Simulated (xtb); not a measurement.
xtb input (GFN2-xTB):

```bash
xtb mol.xyz --gfn 2 --sp --chrg 0 --uhf 1
```
mol.xyz:
```
2

Pb    -0.00000000    -0.00000000    -0.42772181
Cl     0.00000000     0.00000000     2.06312872
```

Output:

```
-----------------------------------------------------------
     |                   =====================                   |
     |                           x T B                           |
     |                   =====================                   |
     |                         S. Grimme                         |
     |          Mulliken Center for Theoretical Chemistry        |
     |                    University of Bonn                     |
      -----------------------------------------------------------

   xtb is free software: you can redistribute it and/or modify it under
   the terms of the GNU Lesser General Public License as published by
   the Free Software Foundation, either version 3 of the License, or
   (at your option) any later version.

   xtb is distributed in the hope that it will be useful,
   but WITHOUT ANY WARRANTY; without even the implied warranty of
   MERCHANTABILITY or FITNESS FOR A PARTICULAR PURPOSE.  See the
   GNU Lesser General Public License for more details.

   Cite this work as:
   * C. Bannwarth, E. Caldeweyher, S. Ehlert, A. Hansen, P. Pracht,
     J. Seibert, S. Spicher, S. Grimme, WIREs Comput. Mol. Sci., 2020, 11,
     e01493. DOI: 10.1002/wcms.1493

   for GFN2-xTB:
   * C. Bannwarth, S. Ehlert and S. Grimme., J. Chem. Theory Comput., 2019,
     15, 1652-1671. DOI: 10.1021/acs.jctc.8b01176
   for GFN1-xTB:
   * S. Grimme, C. Bannwarth, P. Shushkov, J. Chem. Theory Comput., 2017,
     13, 1989-2009. DOI: 10.1021/acs.jctc.7b00118
   for GFN0-xTB:
   * P. Pracht, E. Caldeweyher, S. Ehlert, S. Grimme, ChemRxiv, 2019, preprint.
     DOI: 10.26434/chemrxiv.8326202.v1
   for GFN-FF:
   * S. Spicher and S. Grimme, Angew. Chem. Int. Ed., 2020, 59, 15665-15673.
     DOI: 10.1002/anie.202004239

   for ALPB and GBSA implicit solvation:
   * S. Ehlert, M. Stahn, S. Spicher, S. Grimme, J. Chem. Theory Comput.,
     2021, 17, 4250-4261. DOI: 10.1021/acs.jctc.1c00471

   for ddCOSMO and CPCM-X implicit solvation:
   * M. Stahn, S. Ehlert, S. Grimme, J. Phys. Chem. A,
     2023, XX, XXXX-XXXX. DOI: 10.1021/acs.jpca.3c04382

   for DFT-D4:
   * E. Caldeweyher, C. Bannwarth and S. Grimme, J. Chem. Phys., 2017,
     147, 034112. DOI: 10.1063/1.4993215
   * E. Caldeweyher, S. Ehlert, A. Hansen, H. Neugebauer, S. Spicher,
     C. Bannwarth and S. Grimme, J. Chem. Phys., 2019, 150, 154122.
     DOI: 10.1063/1.5090222
   * E. Caldeweyher, J.-M. Mewes, S. Ehlert and S. Grimme, Phys. Chem. Chem. Phys.
     2020, 22, 8499-8512. DOI: 10.1039/D0CP00502A

   for sTDA-xTB:
   * S. Grimme and C. Bannwarth, J. Chem. Phys., 2016, 145, 054103.
     DOI: 10.1063/1.4959605

   in the mass-spec context:
   * V. Asgeirsson, C. Bauer and S. Grimme, Chem. Sci., 2017, 8, 4879.
     DOI: 10.1039/c7sc00601b
   * J. Koopman and S. Grimme, ACS Omega 2019, 4, 12, 15120-15133.
     DOI: 10.1021/acsomega.9b02011

   for metadynamics refer to:
   * S. Grimme, J. Chem. Theory Comput., 2019, 155, 2847-2862
     DOI: 10.1021/acs.jctc.9b00143

   for SPH calculations refer to:
   * S. Spicher and S. Grimme, J. Chem. Theory Comput., 2021, 17, 1701-1714
     DOI: 10.1021/acs.jctc.0c01306

   for ONIOM refer to:
   * C. Plett, A. Katbashev, S. Ehlert, S. Grimme, M. Bursch,
     Phys. Chem. Chem. Phys., 2023, 25, 17860-17868. DOI: 10.1039/D3CP02178E

   for DIPRO refer to:
   * J. Kohn, N. Gildemeister, S. Grimme, D. Fazzi, A. Hansen,
     J. Chem. Phys., 2023, just accepted.

   for PTB refer to:
   * S. Grimme, M. Mueller, A. Hansen, J. Chem. Phys., 2023, 158, 124111.
     DOI: 10.1063/5.0137838

   with help from (in alphabetical order)
   P. Atkinson, C. Bannwarth, F. Bohle, G. Brandenburg, E. Caldeweyher
   M. Checinski, S. Dohm, S. Ehlert, S. Ehrlich, I. Gerasimov, C. Hölzer
   A. Katbashev, J. Kohn, J. Koopman, C. Lavigne, S. Lehtola, F. März, M. Müller,
   F. Musil, H. Neugebauer, J. Pisarek, C. Plett, P. Pracht, F. Pultar,
   J. Seibert, P. Shushkov, S. Spicher, M. Stahn, M. Steiner, T. Strunk,
   J. Stückrath, T. Rose, and J. Unsleber

   ID    Z sym.   atoms
    1   82 Pb     1
    2   17 Cl     2

           -------------------------------------------------
          |                Calculation Setup                |
           -------------------------------------------------

           -------------------------------------------------
          |                 G F N 2 - x T B                 |
           -------------------------------------------------

        Reference                      10.1021/acs.jctc.8b01176
      * Hamiltonian:
        H0-scaling (s, p, d)           1.850000    2.230000    2.230000
        zeta-weighting                 0.500000
      * Dispersion:
        s8                             2.700000
        a1                             0.520000
        a2                             5.000000
        s9                             5.000000
      * Repulsion:
        kExp                           1.500000    1.000000
        rExp                           1.000000
      * Coulomb:
        alpha                          2.000000
        third order                    shell-resolved
        anisotropic                    true
        a3                             3.000000
        a5                             4.000000
        cn-shift                       1.200000
        cn-exp                         4.000000
        max-rad                        5.000000

          ...................................................
          :                      SETUP                      :
          :.................................................:
          :  # basis functions                  14          :
          :  # atomic orbitals                  13          :
          :  # shells                            5          :
          :  # electrons                        11          :
          :  max. iterations                   250          :
          :  Hamiltonian                  GFN2-xTB          :
          :  restarted?                      false          :
          :  GBSA solvation                  false          :
          :  PC potential                    false          :
          :  electronic temp.          300.0000000     K    :
          :  accuracy                    1.0000000          :
          :  -> integral cutoff          0.2500000E+02      :
          :  -> integral neglect         0.1000000E-07      :
          :  -> SCF convergence          0.1000000E-05 Eh   :
          :  -> wf. convergence          0.1000000E-03 e    :
          :  Broyden damping             0.4000000          :
          :  net charge                          0          :
          :  unpaired electrons                  1          :
          ...................................................

 iter      E             dE          RMSdq      gap      omega  full diag
   1     -6.8509584 -0.685096E+01  0.114E+01    0.00       0.0  T
   2     -6.8573949 -0.643649E-02  0.371E+00    0.00       1.0  T
   3     -6.8576631 -0.268226E-03  0.843E-01    0.00       1.0  T
   4     -6.8576939 -0.307492E-04  0.297E-01    0.00       1.0  T
   5     -6.8577025 -0.857547E-05  0.521E-02    0.00       1.4  T
   6     -6.8577033 -0.796166E-06  0.215E-02    0.00       3.3  T
   7     -6.8577035 -0.249354E-06  0.107E-02    0.00       6.6  T
   8     -6.8577036 -0.697387E-07  0.106E-03    0.00      66.6  T
   9     -6.8577036 -0.385652E-09  0.451E-05    0.00    1568.6  T
  10     -6.8577036 -0.772715E-12  0.111E-05    0.00    6389.2  T

   *** convergence criteria satisfied after 10 iterations ***

         #    Occupation            Energy/Eh            Energy/eV
      -------------------------------------------------------------
         1        2.0000           -1.0130489             -27.5665
         2        2.0000           -0.8998081             -24.4850
         3        2.0000           -0.4084353             -11.1141
         4        2.0000           -0.3961251             -10.7791
         5        2.0000           -0.3961251             -10.7791
         6        0.5000           -0.2776364              -7.5549 (HOMO)
         7        0.5000           -0.2776364              -7.5549 (LUMO)
         8                         -0.1163901              -3.1671
         9                          0.0760918               2.0706
        10                          0.0760918               2.0706
        11                          0.0762363               2.0745
       ...                                ...                  ...
        13                          0.0868405               2.3631
      -------------------------------------------------------------
                  HL-Gap            0.0000000 Eh            0.0000 eV
             Fermi-level           -0.3072586 Eh           -8.3609 eV

 SCC (total)                   0 d,  0 h,  0 min,  0.002 sec
 SCC setup                      ...        0 min,  0.000 sec (  4.005%)
 Dispersion                     ...        0 min,  0.000 sec (  1.381%)
 classical contributions        ...        0 min,  0.000 sec (  0.717%)
 integral evaluation            ...        0 min,  0.000 sec ( 15.052%)
 iterations                     ...        0 min,  0.001 sec ( 59.321%)
 molecular gradient             ...        0 min,  0.000 sec ( 13.359%)
 printout                       ...        0 min,  0.000 sec (  5.693%)

         :::::::::::::::::::::::::::::::::::::::::::::::::::::
         ::                     SUMMARY                     ::
         :::::::::::::::::::::::::::::::::::::::::::::::::::::
         :: total energy              -6.857367348126 Eh    ::
         :: gradient norm              0.009270930994 Eh/a0 ::
         :: HOMO-LUMO gap              0.000000000000 eV    ::
         ::.................................................::
         :: SCC energy                -6.857703582880 Eh    ::
         :: -> isotropic ES            0.031752420410 Eh    ::
         :: -> anisotropic ES         -0.000108706026 Eh    ::
         :: -> anisotropic XC          0.000268848162 Eh    ::
         :: -> dispersion             -0.000948015927 Eh    ::
         :: repulsion energy           0.000336234754 Eh    ::
         :: add. restraining           0.000000000000 Eh    ::
         :: total charge               0.000000000000 e     ::
         :::::::::::::::::::::::::::::::::::::::::::::::::::::

           -------------------------------------------------
          |                Property Printout                |
           -------------------------------------------------

    * Orbital Energies and Occupations

         #    Occupation            Energy/Eh            Energy/eV
      -------------------------------------------------------------
         1        2.0000           -1.0130489             -27.5665
         2        2.0000           -0.8998081             -24.4850
         3        2.0000           -0.4084353             -11.1141
         4        2.0000           -0.3961251             -10.7791
         5        2.0000           -0.3961251             -10.7791
         6        0.5000           -0.2776364              -7.5549 (HOMO)
         7        0.5000           -0.2776364              -7.5549 (LUMO)
         8                         -0.1163901              -3.1671
         9                          0.0760918               2.0706
        10                          0.0760918               2.0706
        11                          0.0762363               2.0745
        12                          0.0762363               2.0745
        13                          0.0868405               2.3631
      -------------------------------------------------------------
                  HL-Gap            0.0000000 Eh            0.0000 eV
             Fermi-level           -0.3072586 Eh           -8.3609 eV

     #   Z          covCN         q      C6AA      α(0)
Note: The following floating-point exceptions are signalling: IEEE_UNDERFLOW_FLAG IEEE_DENORMAL
normal termination of xtb
     1  82 Pb       0.842     0.467   531.758    51.051
     2  17 Cl       0.842    -0.467   114.494    16.369

 Mol. C6AA /au·bohr⁶  :       1118.720973
 Mol. C8AA /au·bohr⁸  :     127362.594882
 Mol. α(0) /au        :         67.420292

Wiberg/Mayer (AO) data.
largest (>0.10) Wiberg bond orders for each atom

 ---------------------------------------------------------------------------
     #   Z sym  total        # sym  WBO       # sym  WBO       # sym  WBO
 ---------------------------------------------------------------------------
     1  82 Pb   0.868 --     2 Cl   0.868
     2  17 Cl   0.868 --     1 Pb   0.868
 ---------------------------------------------------------------------------

Topologies differ in total number of bonds
Writing topology from bond orders to xtbtopo.mol

molecular dipole:
                 x           y           z       tot (Debye)
 q only:        0.000       0.000      -2.199
   full:        0.000      -0.000      -2.327       5.915
molecular quadrupole (traceless):
                xx          xy          yy          xz          yz          zz
 q only:        3.397       0.000       3.397       0.000       0.000      -6.795
  q+dip:        3.127       0.000       3.127      -0.000      -0.000      -6.254
   full:        2.660       0.000       2.660      -0.000      -0.000      -5.320

           -------------------------------------------------
          | TOTAL ENERGY               -6.857367348126 Eh   |
          | GRADIENT NORM               0.009270930994 Eh/α |
          | HOMO-LUMO GAP               0.000000000000 eV   |
           -------------------------------------------------

------------------------------------------------------------------------
------------------------------------------------------------------------
 total:
 SCF:
```
